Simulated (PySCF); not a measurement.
Al2(mu-Br)2(F)4 (Al₂Br₂F₄), SMILES [F][Al]([F])[Br].[F][Al]([F])[Br] (of the two monomers; the molecule is their bridged dimer), neutral, multiplicity 1.

Geometry: B3LYP-D3(BJ)/def2-SVP. The isomer is the one that the SMILES or the coordinates give; other isomers of the formula were not compared.

Level of theory: PySCF with TDA-M06-2X/def2-SVPD.

Vertical excitations. The molecule is in vacuum. State labels are in the subgroup D2h.

Computed UV-visible absorptions:
```
state  symmetry  energy (eV)  λ (nm)      f                          main pairs
-----  --------  -----------  ------  -----  ----------------------------------
S1           Au         7.71     161  0.000                    HOMO→LUMO+1 94 %
S2          B1g         7.75     160  0.000                      HOMO→LUMO 86 %
S3          B2g         8.05     154  0.000                  HOMO−1→LUMO+1 92 %
S4          B3u         8.06     154  0.068  HOMO−1→LUMO 79 %, HOMO→LUMO+2 13 %
S5          B2u         8.51     146  0.200                    HOMO−2→LUMO 90 %
S6          B3g         8.53     145  0.000                  HOMO−2→LUMO+1 95 %
T1          B1g         7.44     167      0                      HOMO→LUMO 80 %
T2           Au         7.56     164      0                    HOMO→LUMO+1 94 %
```
Triplets are in the Tamm–Dancoff approximation.
